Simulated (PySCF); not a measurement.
Level of theory: B3LYP-D3(BJ)/def2-TZVP // M06-2X/def2-TZVP (PySCF). Isolated molecules, 0 K electronic values unless said otherwise. One relaxed conformer stands for a flexible species; it need not be the lowest. B3LYP has the VWN-RPA correlation part, as in Gaussian. Excitations are Tamm–Dancoff values on a coarser integration grid. The basis has no diffuse functions, so Rydberg states are missing or too high.

Reference species (SMILES): `C(#C)CO` (neutral, multiplicity 1).

```
Property                 Result
----------------------  -------
S1 oscillator strength    0.001
HOMO–LUMO gap           7.76 eV
S1–T1 gap (TDA)         0.85 eV
```

Changed species: `C1C(O)C=1` (H–O–C–C torsion 97°).

Question: What does the change do to the S1 oscillator strength, HOMO–LUMO gap and S1–T1 gap (TDA)?

Answer: the S1 oscillator strength is nearly the same; the HOMO–LUMO gap falls by 0.76 eV, to 7.00 eV; the S1–T1 gap (TDA) rises by 0.18 eV, to 1.03 eV.
